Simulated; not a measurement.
Species: Th2+. Configuration: [Rn] 6d1 7p1 (not the ground configuration).

Calculated with a radial shooting solver on a logarithmic mesh with Libxc functionals: Dirac Kohn-Sham, PBE, spin-unpolarised, spherical densities, point nucleus; open shells are shared between the two j in proportion to 2j + 1.

Energy parts (hartree):
part                       energy
total                 -26535.6446
kinetic                32188.4815
electron-nucleus      -68142.6945
Hartree                 9877.6314
exchange-correlation    -459.0630

Orbitals (lengths in bohr, moments of r in powers of bohr; <r^-3> diverges for s and p1/2; r(max) is where P^2 peaks):
orbital      occ.  eigenvalue (hartree)      <r^2>  <r^-3>    r(max)  small-component weight
1s1/2           2             -4036.284  0.0002780       -  0.008434                1.21e-01
2s1/2           2             -748.0826   0.004113       -   0.05016                2.84e-02
2p1/2           2             -720.6752   0.002849       -   0.03601                2.85e-02
2p3/2           4             -594.4454   0.004017   32620   0.04469                2.43e-02
3s1/2           2             -187.8813    0.02660       -    0.1414                9.73e-03
3p1/2           2             -175.4743    0.02397       -    0.1311                9.67e-03
3p3/2           4             -146.5610    0.03013    8013    0.1484                8.44e-03
3d3/2           4             -126.8319    0.02268    1422    0.1144                8.33e-03
3d5/2           6             -120.9028    0.02432    1108    0.1190                8.02e-03
4s1/2           2             -47.66556     0.1241       -    0.3154                3.49e-03
4p1/2           2             -42.12227     0.1243       -    0.3116                3.39e-03
4p3/2           4             -34.67075     0.1525    2086    0.3455                2.92e-03
4d3/2           4             -25.81740     0.1530   345.1    0.3337                2.71e-03
4d5/2           6             -24.44006     0.1621   261.9    0.3436                2.59e-03
4f5/2           6             -12.82905     0.1589   63.47    0.2942                2.25e-03
4f7/2           8             -12.47792     0.1635   59.57    0.2986                2.20e-03
5s1/2           2             -10.94506     0.5445       -    0.6608                1.09e-03
5p1/2           2              -8.83789     0.5963       -    0.6821                9.99e-04
5p3/2           4              -7.13085     0.7320   476.1    0.7537                8.41e-04
5d3/2           4              -4.05477     0.9473   64.05    0.8214                6.56e-04
5d5/2           6              -3.80349      1.007   48.01    0.8453                6.22e-04
6s1/2           2              -2.25298      2.611       -     1.413                2.70e-04
6p1/2           2              -1.64134      3.241       -     1.544                2.18e-04
6p3/2           4              -1.34484      4.068   80.99     1.724                1.75e-04
6d3/2         0.4              -0.63218      7.832   6.971     2.238                9.26e-05
6d5/2         0.6              -0.60513      8.384   5.167     2.315                8.67e-05
7p1/2    0.333333              -0.45895      18.60       -     3.764                4.18e-05
7p3/2    0.666667              -0.41009      22.39   13.77     4.171                3.54e-05

The highest occupied level is 7p3/2 at -11.159 eV. Summed over all electrons, <r^2> = 77.75 bohr^2, which gives a Langevin (diamagnetic) susceptibility term of -61.6 x 10^-6 cm^3/mol.

Run time: the run behind this took 0.23 s (wall time) on one thread (processor not recorded).
